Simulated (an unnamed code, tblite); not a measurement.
Cost and result up the ladder for MnCl tetrapyrazinoporphyrazine (C₂₄H₈ClMnN₁₆) (50 atoms). Charge 0, multiplicity 5. Geometry: PBE-D4/def2-SVP.

Cartesian coordinates in Å:
```
C -1.9645 0.3707 -6.1320
C -2.7301 -0.7786 -5.7912
N -2.7113 -1.3409 -4.5753
C -1.9053 -0.7064 -3.7144
C -1.1450 0.4356 -4.0529
N -1.1540 0.9972 -5.2686
C -0.4030 0.8212 -2.8509
N 0.4174 1.8554 -2.8035
C 1.0950 2.1913 -1.7208
N 1.0848 1.5737 -0.4812
C 1.9422 2.2474 0.3724
N 2.2145 1.9738 1.6356
C 1.6775 0.9579 2.2869
N 0.7646 0.0287 1.8168
C 0.4623 -0.8678 2.8283
N -0.3623 -1.8985 2.7830
C -1.0399 -2.2348 1.7001
N -1.0357 -1.6122 0.4631
C -1.8865 -2.2909 -0.3934
N -2.1589 -2.0168 -1.6563
C -1.6181 -1.0044 -2.3097
N -0.7141 -0.0683 -1.8360
C -2.4722 -3.4213 0.3301
N -3.3394 -4.3497 -0.0934
C -3.6618 -5.2402 0.8542
C -3.1291 -5.2049 2.1727
N -2.2559 -4.2778 2.5886
C -1.9428 -3.3862 1.6397
C 1.2283 -0.5004 4.0213
N 1.2609 -1.0799 5.2281
C 2.0831 -0.4621 6.0868
C 2.8483 0.6874 5.7456
N 2.8175 1.2584 4.5340
C 1.9884 0.6414 3.6823
C 2.5462 3.3636 -0.3583
N 3.4340 4.2760 0.0571
C 3.7646 5.1597 -0.8942
C 3.2310 5.1245 -2.2123
N 2.3489 4.2042 -2.6247
C 2.0161 3.3285 -1.6677
H -2.0242 0.7824 -7.1549
H -3.3775 -1.2487 -6.5523
H -4.3765 -6.0345 0.5755
H -3.4352 -5.9718 2.9058
H 2.1571 -0.8847 7.1042
H 3.5096 1.1468 6.5012
H 4.4911 5.9450 -0.6206
H 3.5485 5.8826 -2.9498
Mn -0.1871 0.1455 0.0719
Cl -1.9012 1.4828 0.7296
```

The unnamed code on 2 threads of AMD EPYC 7R13 on a shared host and a share (18 GiB) of an NVIDIA H100 80GB HBM3; xTB runs through tblite. Times are rough, summed over both states, and most runs start from the orbitals of an earlier one. PBE0-D4/def2-SVP serves as the yardstick here, not as an exact answer. The other state is a sextet, and no other spin of it was run.

The xTB rows come from tblite. B3LYP takes the VWN-RPA correlation. Single mean-field runs in def2-SVP are fitted with def2-universal-jkfit.

Run but left out: LDA (SPW92)/def2-SVP, PBE-D4/def2-SVP, BLYP-D4/def2-SVP (charge +1 sextet: an occupied level 0.03 to 0.04 eV above an empty one).

Raw xTB energies of ions are shifted by several eV, and xTB has no spin-polarisation term.

| level | functions | wall time | vertical IE (eV) | difference from PBE0-D4/def2-SVP (eV) | remarks |
| --- | --- | --- | --- | --- | --- |
| GFN2-xTB | 186 | – | 11.89 | 4.40 | – |
| GFN1-xTB | 194 | – | 12.85 | 5.36 | – |
| B3LYP-D4/def2-SVP | 649 | 23 s | 7.45 | -0.04 | – |
| r2SCAN-D4/def2-SVP (with forces) | 649 | 31 s | 7.53 | 0.04 | lower spin may lie lower (+1 sextet) |
| PBE0-D4/def2-SVP | 649 | 32 s | 7.49 | 0.00 | – |
